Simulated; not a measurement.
Reactions of `C=C(C)BC`.

Calculated with an electronic-structure code (gas phase, PBE0-D4/def2-TZVP geometries, no zero-point term in ΔE). CBS: MP2 limit from def2 TZ/QZ plus the TZ coupled-cluster correction, frozen cores. This one scheme is used for every species. Double bonds are as drawn, so ΔE can hold a change between cis and trans. DFT in def2-TZVPP. For Br, Ga, Se outer-core shells are correlated without core-valence functions, which leaves a few kJ/mol of doubt a bond. Scalar relativity is left out up to krypton. One conformer a species, not always the lowest.

```
                                                                  reaction  CCSD(T)/CBS(def2) (kJ/mol)
               `C=C(C)BC` + `[SiH3]/C=C/Br` → `CB/C=C/Br` + `C=C(C)[SiH3]`                           0
               `C=C(C)BC` + `O[SiH2]C(F)Cl` → `C=C(C)B(C)F` + `O[SiH2]CCl`                        -244
                       `C=C(C)BC` + `CCCC(=O)O` → `BC(=C)C` + `CCCCC(=O)O`                          48
                            `C=C(C)BC` + `N[SiH3]` → `CBN[SiH3]` + propene                        -113
                                  `C=C(C)BC` + ethanol → `CBOCC` + propene                           ?
              `C=C(C)BC` + `[SiH3]N[SiH3]` → `CBN([SiH3])[SiH3]` + propene                         -96
                         `C=C(C)BC` + `OC[Se]CF` → `CB[Se]CF` + `C=C(C)CO`                           ?
                          `C=C(C)BC` + `NC[SiH3]` → `CBNC[SiH3]` + propene                        -127
                             `C=C(C)BC` + `CC#CCC` → `CBCC#CC` + isobutene                           3
`C=C(C)BC` + `N[CH2][Ga]([NH2])[OH]` → `C[BH][Ga]([NH2])[OH]` + `C=C(C)CN`                           ?
```

(1) Fill in the missing values. (Best estimate.)

Largest T1 diagnostic: 0.013, for `C[BH][Ga]([NH2])[OH]`.

Results:

(1) Computed: `C=C(C)BC` + ethanol → `CBOCC` + propene: -130.7 kJ/mol; `C=C(C)BC` + `OC[Se]CF` → `CB[Se]CF` + `C=C(C)CO`: -77.2 kJ/mol; `C=C(C)BC` + `N[CH2][Ga]([NH2])[OH]` → `C[BH][Ga]([NH2])[OH]` + `C=C(C)CN`: +32.0 kJ/mol.

Wall times of runs on species here (7 to 17 atoms): PBE0-D4/def2-TZVPP single point (28 runs), 0.6 to 9.5 s each on 2 to 4 threads, plus one NVIDIA H100 GPU for 3 of the runs; PBE0-D4/def2-TZVP vibrational analysis (16 runs), 15 s to 5 min each on 2 to 4 threads, plus one NVIDIA H100 GPU for 2 of the runs. They ran on various AMD EPYC, Arm Neoverse and Intel Xeon processors (where recorded). Some hosts and some GPUs were shared, and the program was a development build.
